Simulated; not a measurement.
Fl-, configuration [Rn] 5f14 6d10 7s2 7p3. Method: scalar-relativistic Kohn-Sham, r2SCAN, spin-polarised, spherical densities, finite nucleus; open shells are filled with parallel spins first (spin-orbit coupling, left out, can overturn this in heavy ions); meta-GGA in the generalised Kohn-Sham scheme; Fermi nuclear charge, rms radius 6.1 fm (estimated from 0.836 A^(1/3) + 0.57 fm); hard spherical wall at 10 bohr; computed with a radial shooting solver on a logarithmic mesh with Libxc functionals.

Normalised radial functions P(r) = r R(r), r in bohr:

| r | 7p down |
|---|---|
| 0.002535 | 0.0063 |
| 0.002975 | 0.0079 |
| 0.003492 | 0.0099 |
| 0.004097 | 0.0124 |
| 0.004808 | 0.0154 |
| 0.005598 | 0.0188 |
| 0.006569 | 0.0230 |
| 0.007709 | 0.0278 |
| 0.009046 | 0.0332 |
| 0.01062 | 0.0391 |
| 0.01246 | 0.0451 |
| 0.01462 | 0.0507 |
| 0.01716 | 0.0553 |
| 0.02013 | 0.0576 |
| 0.02363 | 0.0567 |
| 0.02773 | 0.0510 |
| 0.03228 | 0.0401 |
| 0.03788 | 0.0224 |
| 0.04445 | -0.0011 |
| 0.05216 | -0.0282 |
| 0.06121 | -0.0543 |
| 0.07183 | -0.0729 |
| 0.0843 | -0.0767 |
| 0.09892 | -0.0600 |
| 0.1161 | -0.0222 |
| 0.1362 | 0.0293 |
| 0.1586 | 0.0764 |
| 0.1861 | 0.1043 |
| 0.2184 | 0.0928 |
| 0.2563 | 0.0380 |
| 0.3008 | -0.0437 |
| 0.353 | -0.1185 |
| 0.4142 | -0.1480 |
| 0.4861 | -0.1097 |
| 0.5704 | -0.0111 |
| 0.6694 | 0.1100 |
| 0.7855 | 0.2035 |
| 0.9145 | 0.2294 |
| 1.073 | 0.1756 |
| 1.259 | 0.0517 |
| 1.478 | -0.1097 |
| 1.734 | -0.2703 |
| 2.035 | -0.3990 |
| 2.388 | -0.4793 |
| 2.803 | -0.5102 |
| 3.289 | -0.5022 |
| 3.86 | -0.4695 |
| 4.493 | -0.4291 |
| 5.273 | -0.3778 |
| 6.188 | -0.3135 |
| 7.261 | -0.2310 |
| 8.521 | -0.1276 |
| 10 | 0.0000 |

7p down (empty): eigenvalue 3.573 eV, 5 radial nodes at r = 0.0441, 0.125, 0.277, 0.579, 1.33 bohr, <r> = 4.11 bohr, 90 % of the charge inside 6.52 bohr.

Run time: the run behind this took 0.38 s of wall time on one thread (processor not recorded).
